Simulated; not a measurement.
All-electron atom: Lv in [Rn] 5f14 6d10 7s2 7p(up 2.75, down 1.25) (fractional occupations, a model configuration). All-electron calculation, scalar-relativistic Kohn-Sham, r2SCAN, spin-polarised, spherical densities, finite nucleus; meta-GGA in the generalised Kohn-Sham scheme; Fermi nuclear charge, rms radius 6.12 fm (estimated from 0.836 A^(1/3) + 0.57 fm). Program: a radial shooting solver on a logarithmic mesh with Libxc functionals.

Radial electron density D(r) = 4 pi r^2 rho(r):

```
   r/bohr * D(r) (the largest magnitude, 247, reaches the edge; | marks zero)
0.0005966 |           *
0.0007001 |             *
0.0008216 |               *
0.0009642 |                 *
 0.001131 |                    *
 0.001328 |                       *
 0.001558 |                          *
 0.001829 |                             *
 0.002146 |                                *
 0.002518 |                                   *
 0.002955 |                                      *
 0.003468 |                                        *
  0.00407 |                                         *
 0.004776 |                                         *
 0.005604 |                                        *
 0.006577 |                                       *
 0.007718 |                                     *
 0.009057 |                                   *
  0.01063 |                                 *
  0.01247 |                                  *
  0.01464 |                                    *
  0.01718 |                                        *
  0.02016 |                                              *
  0.02365 |                                                   *
  0.02776 |                                                      *
  0.03257 |                                                     *
  0.03823 |                                                 *
  0.04486 |                                            *
  0.05264 |                                          *
  0.06178 |                                             *
  0.07192 |                                                  *
   0.0844 |                                                      *
  0.09904 |                                                   *
   0.1162 |                                            *
   0.1364 |                                     *
   0.1601 |                                      *
   0.1878 |                                          *
   0.2204 |                                         *
   0.2587 |                                 *
   0.3035 |                      *
   0.3562 |                 *
    0.418 |                 *
   0.4906 |                  *
   0.5757 |               *
   0.6756 |           *
   0.7928 |        *
   0.9303 |      *
    1.092 |    *
    1.281 |   *
    1.503 |  *
    1.764 | *
     2.07 |*
     2.43 |*
    2.851 |*
    3.346 *
    3.927 *
    4.608 *
    5.407 *
    6.346 *
    7.447 *
    8.739 *
    10.26 *
```

D(r) has 5 maxima, at r = 0.00463, 0.0291, 0.0858, 0.202, 0.460 bohr, and minima at 0.0113, 0.0522, 0.145, 0.377 bohr, inside which lie 1.76, 10.45, 30.12, 62.66 electrons.

Run time: the run behind this took 0.25 s of wall time on one thread (processor not recorded).
